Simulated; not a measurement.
Species: Np. Configuration: [Rn] 5f3.5 6d3 7p0.5 (fractional occupations, a model configuration). Calculated with a radial shooting solver on a logarithmic mesh with Libxc functionals: scalar-relativistic Kohn-Sham, PBE, spin-unpolarised, spherical densities, point nucleus.

Unscreened Slater integrals over Kohn-Sham orbitals (eV).

\begin{tabular}{lr}
integral & value \\ \hline
F0(7p,7p) & 3.9488 \\
F2(7p,7p) & 2.0927 \\
F0(7p,6d) & 4.8157 \\
F2(7p,6d) & 1.7357 \\
G1(7p,6d) & 1.3211 \\
G3(7p,6d) & 0.89181 \\
F0(7p,5f) & 5.1656 \\
F2(7p,5f) & 0.69913 \\
G2(7p,5f) & 0.16797 \\
G4(7p,5f) & 0.14730 \\
F0(7p,6p) & 5.1030 \\
F2(7p,6p) & 0.92567 \\
G0(7p,6p) & 0.13908 \\
G2(7p,6p) & 0.18859 \\
F0(6d,6d) & 7.7286 \\
F2(6d,6d) & 3.8788 \\
F4(6d,6d) & 2.5125 \\
F0(6d,5f) & 9.8739 \\
F2(6d,5f) & 3.0964 \\
F4(6d,5f) & 1.6381 \\
G1(6d,5f) & 1.9669 \\
G3(6d,5f) & 1.3992 \\
G5(6d,5f) & 1.0338 \\
F0(6d,6p) & 9.5414 \\
F2(6d,6p) & 4.1052 \\
G1(6d,6p) & 4.2158 \\
G3(6d,6p) & 2.6204 \\
F0(5f,5f) & 18.124 \\
F2(5f,5f) & 8.8566 \\
F4(5f,5f) & 5.7256 \\
F6(5f,5f) & 4.1821 \\
F0(5f,6p) & 15.221 \\
F2(5f,6p) & 6.9489 \\
G2(5f,6p) & 4.9238 \\
G4(5f,6p) & 3.5730 \\
F0(6p,6p) & 13.825 \\
F2(6p,6p) & 7.5437 \\
\end{tabular}

Derived for the open shells (J is the average intra-shell exchange parameter used in DFT+U). 5f: F4/F2 = 0.646, F6/F2 = 0.472, J = (286 F2 + 195 F4 + 250 F6)/6435 = 0.7296 eV. 6d: Racah B = F2/49 - 5 F4/441 = 0.05067 eV, C = 35 F4/441 = 0.1994 eV, C/B = 3.94, F4/F2 = 0.648, J = (F2 + F4)/14 = 0.4565 eV. 7p: J = F2/5 = 0.4185 eV.

The run behind this took 0.28 s of wall time on one thread (processor not recorded).
